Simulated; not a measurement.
Np+, configuration [Rn] 5f4 6d1 7s1.

Calculated with a radial shooting solver on a logarithmic mesh with Libxc functionals: Dirac Kohn-Sham, Slater X-alpha with alpha = 1.02, spin-unpolarised, spherical densities, point nucleus; open shells fill j = l - 1/2 first.

Energy parts (hartree):
part                   energy
total             -29101.8239
kinetic            35939.1184
electron-nucleus  -75183.6801
Hartree            10858.4527
exchange            -715.7150

Orbitals (lengths in bohr, moments of r in powers of bohr; r(90%) holds 90 % of the orbital's charge):
orbital  occ.  eigenvalue (hartree)  r(90%)      <r^2>       <r^4>   <1/r>
1s1/2       2             -4389.257  0.0248  0.0002526   1.832e-07   125.7
2s1/2       2             -826.5500  0.0877   0.003708  0.00002462   31.89
2p1/2       2             -798.3361  0.0759   0.002545  0.00001400   31.79
2p3/2       4             -648.2705  0.0896   0.003705  0.00002698   23.15
3s1/2       2             -210.6270   0.213    0.02394   0.0008714   11.60
3p1/2       2             -197.6296   0.205    0.02145   0.0007355   11.49
3p3/2       4             -162.8301   0.230    0.02752    0.001186   9.203
3d3/2       4             -142.1675   0.206    0.02057   0.0007447   9.113
3d5/2       6             -135.1191   0.213    0.02219   0.0008535   8.655
4s1/2       2             -54.73693   0.447     0.1103     0.01744   4.981
4p1/2       2             -48.80537   0.450     0.1097     0.01764   4.870
4p3/2       4             -39.62258   0.501     0.1365     0.02714   4.082
4d3/2       4             -30.14417   0.507     0.1350     0.02803   3.909
4d5/2       6             -28.44859   0.522     0.1434     0.03156   3.748
4f5/2       6             -15.92984   0.525     0.1350     0.03225   3.494
4f7/2       8             -15.47752   0.533     0.1391     0.03415   3.433
5s1/2       2             -12.62385   0.912     0.4676      0.3061   2.227
5p1/2       2             -10.27640   0.954     0.5052      0.3636   2.117
5p3/2       4              -8.04440    1.06     0.6292      0.5647   1.821
5d3/2       4              -4.58438    1.21     0.7851      0.9270   1.604
5d5/2       6              -4.24768    1.25     0.8374       1.056   1.543
5f5/2       4              -0.59512    2.03      1.970       7.998   1.041
5f7/2       0              -0.55338    2.09      2.079       9.034   1.015
6s1/2       2              -2.23323    2.00      2.224       7.063  0.9482
6p1/2       2              -1.53484    2.25      2.756       11.18  0.8444
6p3/2       4              -1.15449    2.58      3.614       19.39  0.7207
6d3/2       1              -0.38304    3.92      7.773       101.0  0.4913
6d5/2       0              -0.35461    4.11      8.513       121.2  0.4679
7s1/2       1              -0.39581    4.98      13.54       266.2  0.3627

The highest occupied level is 6d3/2 at -10.423 eV. The configuration is held as typed, so some empty levels lie below it. Summed over all electrons, <r^2> = 70.99 bohr^2, which gives a Langevin (diamagnetic) susceptibility term of -56.2 x 10^-6 cm^3/mol.

Timing: the run behind this took 0.21 s (wall time) on one thread (processor not recorded).
